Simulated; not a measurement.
Ideal-gas functions of `C[S][SnH]([F])[F]` at 400 K and 1 bar, from a frequency run at PBE0-D4/def2-TZVP.

Molar mass 204.82 g/mol, point group Cs (symmetry number 1), electronic degeneracy 1, moments of inertia 158.194, 332.356, 340.777 u Å². Harmonic wavenumbers (cm⁻¹, unscaled): 30, 105, 118, 150, 183, 215, 386, 538, 544, 626, 631, 711, 978, 988, 1352, 1466, 1478, 1997, 3075, 3169, 3178.

Use S(trans) = R[1.5 ln M + 2.5 ln T − 1.1517]; rotational temperatures θ = 24.2544 K / I; S(rot) = R[ln(√π/σ · √(T³/θAθBθC)) + 1.5]; for each mode x = 1.438777 ν̃/T, S = R[x/(eˣ − 1) − ln(1 − e⁻ˣ)] and H = RT x/(eˣ − 1); 1 cm⁻¹ = 0.0119627 kJ/mol; R = 8.31446 J/(mol·K).

**Question.** By hand: the entropy, in J/(mol·K).

**Answer.** Translation 181.3. Rotation: θ = 0.1533, 0.073, 0.0712 K, giving 121.6. Vibration, mode by mode: 26.83, 16.46, 15.50, 13.54, 11.94, 10.66, 6.22, 4.01, 3.94, 3.13, 3.08, 2.46, 1.14, 1.11, 0.38, 0.27, 0.26, 0.05, 0.00, 0.00, 0.00, in all 121.0. Electronic 0.0. Sum 423.9 J/(mol·K).

**Question.** By hand: H − E and G − E in kJ/mol, counted from the electronic energy.

**Answer.** Zero-point energy ½ × 21918 × 0.0119627 = 131.1; thermal vibration 22.8; translation, rotation and pV give 4 RT = 13.3. H − E = 167.2 kJ/mol, and G − E = 167.2 − 400 × 423.9/1000 = -2.4 kJ/mol.

Vibration gives 29 % of the entropy, 58.8 J/(mol·K) of it from the modes under 150 cm⁻¹: soft modes count most, and the harmonic formula is weakest for them. The sum counts one conformer and one mirror image; others add a mixing term.

Wall times of runs on this molecule (9 atoms): PBE0-D4/def2-TZVP relaxation, 22 s; PBE0-D4/def2-TZVP vibrational analysis, 1.8 min. They ran on one NVIDIA H100 GPU, with 2 threads of AMD EPYC 7R13. The hosts and some GPUs were shared, so the times are rough. The program was a development build.
